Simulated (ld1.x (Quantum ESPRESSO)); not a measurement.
Pseudopotential generation for barium (Ba): ultrasoft, LDA (PZ), scalar-relativistic.

ld1.x (Quantum ESPRESSO) 7.5 was run on this input:

```
&input
   title='Ba', zed=56., rel=1, dft='PZ', iswitch=3,
   config='[Xe] 5d0 6s2 6p0',
   nld=3, rlderiv=3.30, eminld=-4.0, emaxld=5.0, deld=0.02
 /
 &inputp
   pseudotype=3, tm=.true., lloc=-1, rcloc=2.35,
   nlcc=.false.,
   which_augfun='PSQ', rmatch_augfun=2.25,
   file_pseudopw='Ba.UPF', file_wfcaegen='ae.wfc', file_wfcncgen='nc.wfc', file_beta='beta', file_chi='chi', file_wfcusgen='us.wfc'
 /
6
5S  1  0   2.00   0.00  2.40  2.85  0.0
6S  2  0   2.00   0.00  2.40  2.85  0.0
5P  2  1   6.00   0.00  2.65  3.00  0.0
6P  3  1   0.00   0.00  2.65  3.00  0.0
5D  3  2   0.00   0.00  2.60  3.05  0.0
5D  3  2   0.00   0.65  2.60  3.05  0.0
 &test
   configts(1)='5s2 5p6 5d0 6s2 6p0'
 /
```

Command:

```bash
ld1.x < Ba.in > Ba.out
```

The program printed (shortened: banner, matrices, multipoles, cross overlaps and the repeated all-electron block are left out):

```
[... start of the log left out ...]
     s(3S/3S) =  1.000000  <r> =   0.2924  <r2> =    0.0977  r(max) =   0.2657
     s(3P/3P) =  1.000000  <r> =   0.2903  <r2> =    0.0977  r(max) =   0.2624
     s(4S/4S) =  1.000000  <r> =   0.6742  <r2> =    0.5132  r(max) =   0.6217
     s(4P/4P) =  1.000000  <r> =   0.7160  <r2> =    0.5833  r(max) =   0.6535
     s(3D/3D) =  1.000000  <r> =   0.2667  <r2> =    0.0840  r(max) =   0.2148
     s(5S/5S) =  1.000000  <r> =   1.6354  <r2> =    3.0102  r(max) =   1.4728
     s(5P/5P) =  1.000000  <r> =   1.9218  <r2> =    4.1998  r(max) =   1.6689
     s(4D/4D) =  1.000000  <r> =   0.8010  <r2> =    0.7458  r(max) =   0.6957
     s(5D/5D) =  1.000000  <r> =   3.5265  <r2> =   15.1818  r(max) =   2.5210
     s(6S/6S) =  1.000000  <r> =   4.7186  <r2> =   25.1933  r(max) =   4.0538
     s(6P/6P) =  1.000000  <r> =   6.3560  <r2> =   46.0110  r(max) =   5.4040

     ------------------------ End of All-electron run ------------------------

     --------------------- Generating US pseudopotential ---------------------

      Generating local potential from pseudized AE potential:
      Matching radius rcloc =   2.3500

      Local pseudo, rcloc= 2.339 Estimated cut-off energy=     4.54 Ry
      Wfc-us  5S rcutus= 2.857  Estimated cut-off energy=     6.91 Ry
      Wfc-us  6S rcutus= 2.857  Estimated cut-off energy=    14.07 Ry
      Wfc-us  5P rcutus= 3.003  Estimated cut-off energy=     9.45 Ry
      Wfc-us  6P rcutus= 3.003  Estimated cut-off energy=    17.45 Ry
      Wfc-us  5D rcutus= 3.079  Estimated cut-off energy=    11.91 Ry
      Wfc-us  5D rcutus= 3.079  Estimated cut-off energy=    15.96 Ry

     Q pseudized with Bessel functions
     Expected ecutrho=     103.6047 due to l1=  2   l2=  2

 %%%%%%%%%%%%%%%%%%%%%%%%%%%%%%%%%%%%%%%%%%%%%%%%%%%%%%%%%%%%%%%%%%%%%%%%%%%%%%
     Error in routine chargeps (1):
     negative rho
 %%%%%%%%%%%%%%%%%%%%%%%%%%%%%%%%%%%%%%%%%%%%%%%%%%%%%%%%%%%%%%%%%%%%%%%%%%%%%%

     stopping ...
```

The run stopped because the spherical valence density built from the smooth waves and the augmentation charge turned negative at some radius.

The run took about 0.16 s on one core of a shared server CPU.
